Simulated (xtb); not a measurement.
p-xylene (C₈H₁₀), singlet, at a GFN2-xTB geometry. Base run: GFN2-xTB run with xtb.

Geometry (Å):
```xyz
18

C      2.9001     0.1041     0.0779
C      1.4032     0.0383     0.0311
C      0.6968     0.6292    -1.0084
C     -0.6847     0.5849    -1.0430
C     -1.4025    -0.0518    -0.0391
C     -2.9011    -0.0833    -0.0654
C     -0.6962    -0.6414     1.0011
C      0.6852    -0.5971     1.0357
H      3.3190     0.1267    -0.9257
H      3.2179     1.0101     0.5956
H      3.3098    -0.7499     0.6125
H      1.2355     1.1277    -1.8023
H     -1.2136     1.0492    -1.8636
H     -3.2785    -0.9855     0.4108
H     -3.3020     0.7752     0.4749
H     -3.2726    -0.0411    -1.0868
H     -1.2347    -1.1442     1.7924
H      1.2144    -1.0656     1.8538
```
Charge 0, spin multiplicity 1.
All else is at xtb's defaults.
Base energy -22.22096 Eh.

Each row names what was changed in the base input (with any setting that the change needs).

| change | ΔE vs base (eV) | SCF cycles | dipole (D) |
|---|---|---|---|
| base | 0.00 | 9 | 0.11 |
| charge = 1; multiplicity = 2 | 13.11 | 10 | - |
| charge = -1; multiplicity = 2 | -2.77 | 13 | - |
| charge = 2; multiplicity = 1 | 31.51 | 11 | - |
| charge = 0; multiplicity = 3 | 4.60 | 14 | 0.23 |
| charge = 0; multiplicity = 5 | 9.59 | 9 | 0.21 |
| charge = 1; multiplicity = 4 | 18.06 | 13 | - |

All states are at the same geometry, so the differences are vertical. In GFN-xTB differences between charges lack an empirical shift and aren't ionisation energies, and spin states lack spin polarisation.
